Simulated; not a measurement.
Compare A (`C[SiH2]OC(F)F`) with its isomer B (`CC(O)(F)[SiH2]F`).

Computed with an electronic-structure code on PBE0-D4/def2-TZVP structures; ΔE is electronic, products minus reactants. CCSD(T)/CBS is the MP2 limit (def2-TZVPP, def2-QZVPP) plus CCSD(T) − MP2 in def2-TZVPP, frozen cores. Functionals use def2-TZVPP. One conformer a species, not always the lowest.

Which is lower in electronic energy at CCSD(T)/CBS, and by how much? (An estimate is asked.)

The calculation gave: B, by 20.5 kJ/mol.

Give E(B) − E(A) in kJ/mol with ωB97M-V, r2SCAN-D4, CCSD/def2-TZVPP, PBE0-D4, HF/def2-TZVPP, B2PLYP, MP2/def2-TZVPP. (Estimate.)

The program gave: ωB97M-V -12.4, r2SCAN-D4 -9.2, CCSD/def2-TZVPP -11.8, PBE0-D4 -10.5, HF/def2-TZVPP 5.1, B2PLYP -13.2, MP2/def2-TZVPP -16.3. The order is the other way round with HF/def2-TZVPP.

Largest T1 diagnostic: 0.012.

In def2-TZVPP, CCSD(T) changes the Hartree–Fock value by −18.5 kJ/mol (the triples alone add −1.6 kJ/mol) and MP2 changes it by −21.4 kJ/mol. From PBE to PBE0 (25 % exact exchange), in def2-TZVPP and without D4, E(B) − E(A) moves by +5.1 kJ/mol.

Wall-clock times of runs on species here (12 atoms): PBE0-D4/def2-TZVPP single point (2 runs), 3.1 to 3.7 s each; CCSD(T)/def2-TZVPP single point (2 runs), 6.9 to 7 min each. They ran on 4 threads of Arm Neoverse V1 or Arm Neoverse V2. The hosts were shared, so the times are rough. The program was a development build.
